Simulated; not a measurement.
Reaction (ligand exchange at the Si–N bond): `C[SiH2]N` + `BNC` → `BN(C)[SiH2]C` + NH₃

Computed with an electronic-structure code on PBE0-D4/def2-TZVP structures; ΔE is electronic, products minus reactants. CCSD(T)/CBS adds triple-zeta CCSD(T) − MP2 to the extrapolated MP2 energy (def2 sets, frozen cores). This one scheme is used for every species. DFT in def2-TZVPP. Each species was taken in one conformer, which may not be the lowest.

(1) Is it downhill or uphill in electronic energy at CCSD(T)/CBS, and by how much? (Best estimate.)

(2) What do these levels give: BLYP-D4, r2SCAN0-D4, BHLYP-D4, BLYP, HF/def2-TZVPP, SCS-MP2/def2-TZVPP? (An estimate is asked.)

(3) What do rigid-rotor, harmonic-oscillator terms from PBE0-D4/def2-TZVP frequencies (298.15 K, 1 bar) make of the CCSD(T)/CBS value? (Best estimate.)

Largest T1 diagnostic among the species: 0.012.

Answers

(1) Computed: Uphill: ΔE = +3.5 kJ/mol.

(2) Computed: BLYP-D4 5.8, r2SCAN0-D4 8.5, BHLYP-D4 7.7, BLYP 18.4, HF/def2-TZVPP 17.9, SCS-MP2/def2-TZVPP 4.2 kJ/mol.

(3) Computed: ΔZPE = -2.3 kJ/mol, ΔH = +3.0 kJ/mol, ΔS = -19 J/(mol·K), ΔG = +8.7 kJ/mol. Modes under 50 cm⁻¹ make the entropy rough.

In def2-TZVPP, CCSD(T) changes the Hartree–Fock value by −15.0 kJ/mol (the triples alone add −2.6 kJ/mol) and MP2 changes it by −16.5 kJ/mol. Leaving LDA and LC-ωPBE aside and taking each functional with its dispersion term where it has one, the values, not all of them listed here, spread over 7.9 kJ/mol, from revPBE-D4 to B2PLYP.

Wall times of runs on species here (4 to 15 atoms): LC-wPBE/def2-TZVPP single point (3 runs), 0.75 to 2.8 s each; PBE0-D4/def2-TZVPP single point (4 runs), 0.46 to 3.3 s each; r2SCAN0-D4/def2-TZVPP single point (4 runs), 0.86 to 5.5 s each; PBE0-D4/def2-TZVP vibrational analysis (4 runs), 7.5 s to 3.4 min each. They ran on 2 to 4 threads of AMD EPYC 7R13 or Arm Neoverse V2 (where recorded). Some hosts were shared, and the program was a development build.
